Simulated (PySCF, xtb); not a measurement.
C₄H₇FO, SMILES CCO/C=C\F. Other conformers were not sampled.

Harmonic wavenumbers (cm⁻¹) from GFN2-xTB in xtb 6.7.1 at its own minimum, in rising order: 93, 126, 164, 212, 277, 404, 447, 737, 776, 841, 850, 886, 990, 1070, 1119, 1132, 1138, 1255, 1258, 1299, 1343, 1402, 1476, 1484, 1493, 1738, 2911, 2932, 3050, 3053, 3056, 3077, 3116.

Task: What does B3LYP-D3(BJ)/def2-SVP (PySCF) give at its own minimum? (An estimate is asked for; the answer gives what the named calculation found.)

Result: 85, 94, 176, 258, 285, 426, 519, 740, 820, 838, 858, 900, 1011, 1059, 1132, 1170, 1193, 1294, 1341, 1379, 1403, 1434, 1455, 1476, 1498, 1767, 3030, 3040, 3079, 3129, 3130, 3194, 3225. Paired by order, the mean absolute difference is 42 cm⁻¹ and the zero-point energies are 64.6 and 66.4 kcal/mol.
